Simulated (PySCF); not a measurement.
Highest orbital energy against ionisation energy along group 16

Calculated with PySCF 2.14, no spin-orbit coupling. Each cell gives −ε(HOMO) / ΔSCF in eV; NIST values include spin-orbit coupling, (s) semi-empirical, (t) theoretical.

```tsv
species	UHF	LDA	PBE	PBE0	r2SCAN	NIST (lowest levels)
O²⁺ (aug-cc-pwCVTZ, non-relativistic)	55.761 / 54.583	44.964 / 55.395	45.047 / 55.244	47.879 / 55.279	46.103 / 55.579	54.936 (s)
S²⁺ (aug-cc-pwCVTZ, non-relativistic)	34.727 / 34.156	28.862 / 34.878	28.958 / 34.833	30.584 / 34.875	29.487 / 35.030	34.86 ± 0.04 (s)
Se²⁺ (aug-cc-pwCVTZ-PP with ECP10MDF, ECP)	31.452 / 30.994	26.231 / 31.641	26.208 / 31.465	27.708 / 31.551	26.773 / 31.786	31.697 ± 0.019
Te²⁺ (aug-cc-pwCVTZ-PP with ECP28MDF, ECP)	27.360 / 26.969	23.069 / 27.709	22.992 / 27.492	24.276 / 27.560	23.440 / 27.709	27.84 ± 0.04
Po²⁺ (aug-cc-pwCVTZ-PP with ECP60MDF, ECP)	25.967 / 25.602	21.948 / 26.359	21.832 / 26.115	23.056 / 26.181	22.246 / 26.276	27.3 ± 0.7 (s)
```

How far is −ε(HOMO) from ΔSCF on average for each method, and why?

UHF 0.59 eV; LDA -6.18 eV; PBE -6.02 eV; PBE0 -4.39 eV; r2SCAN -5.67 eV. Hartree-Fock orbital energies lack relaxation and so exceed the ΔSCF value; semilocal functionals have convex E(N) from self-interaction, so their HOMO lies far too high; exact exchange moves hybrids part of the way back.
